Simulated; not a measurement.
`CC([SiH3])BF` + H₂ → `FBC[SiH3]` + CH₄ at 400 K and 1 bar (hydrogenolysis of a C–C bond).

Program: an electronic-structure code. Geometries: PBE0-D4/def2-TZVP. ΔE: electronic, gas phase. CCSD(T)/CBS is the MP2 limit (def2-TZVPP, def2-QZVPP) plus CCSD(T) − MP2 in def2-TZVPP, frozen cores. This one scheme is used for every species. One conformer a species, not always the lowest.

```
       species  CCSD(T)/CBS energy (Eh)  H − E (kJ/mol)  S (J/(mol·K))
`CC([SiH3])BF`               -494.64125           286.8          393.6
            H₂                 -1.17544            38.0          139.0
   `FBC[SiH3]`               -455.38583           206.0          354.6
           CH₄                -40.46206           131.3          197.2
```

H − E and S are ideal-gas, rigid-rotor, harmonic terms from PBE0-D4/def2-TZVP, for one conformer and one mirror image of each species. For small species the MP2-based limit differs from directly extrapolated CCSD(T) by up to some mEh (0.8 for H₂); such offsets cancel only in part. 1 Eh = 2625.50 kJ/mol, R = 8.31446 J/(mol·K).

By hand: ΔE, ΔH, ΔS and ΔG.

ΔE = (-455.38583) + (-40.46206) − (-494.64125) − (-1.17544) = -0.03120 Eh = -81.9 kJ/mol. Δ(H − E) = 206.0 + 131.3 − 286.8 − 38.0 = 12.5, so ΔH = -69.4 kJ/mol. ΔS = 354.6 + 197.2 − 393.6 − 139.0 = 19.2 J/(mol·K). ΔG = -69.4 − 400 × (19.2)/1000 = -77.1 kJ/mol.

By hand: the equilibrium constant, and the temperature at which ΔG would vanish if ΔH and ΔS stayed fixed.

log₁₀ K = −ΔG/(RT ln 10) = 10.1. ΔH and −TΔS have one sign here, so there is no such temperature.

ΔH outweighs TΔS. A doubt of 5 kJ/mol in ΔE shifts log₁₀ K by 0.7 here. Other conformers and mirror images would add mixing entropy, several J/(mol·K) or more a flexible species. These are equilibria of isolated gas molecules and say nothing of rates. Largest T1 diagnostic: 0.012 (customary marks: 0.02 for closed shells, 0.045 for open ones).

Wall times of runs on species here (2 to 13 atoms): PBE0-D4/def2-TZVPP single point (4 runs), 0.05 to 3.6 s each; PBE0-D4/def2-TZVP relaxation (4 runs), 0.15 to 38 s each; MP2/def2-QZVPP single point (2 runs), 26 to 27 s each; PBE0-D4/def2-TZVP vibrational analysis (4 runs), 0.15 s to 2.5 min each. They ran on 2 to 4 threads of Arm Neoverse V1 or Intel Xeon 6975P-C (where recorded). Some hosts were shared, and the program was a development build.
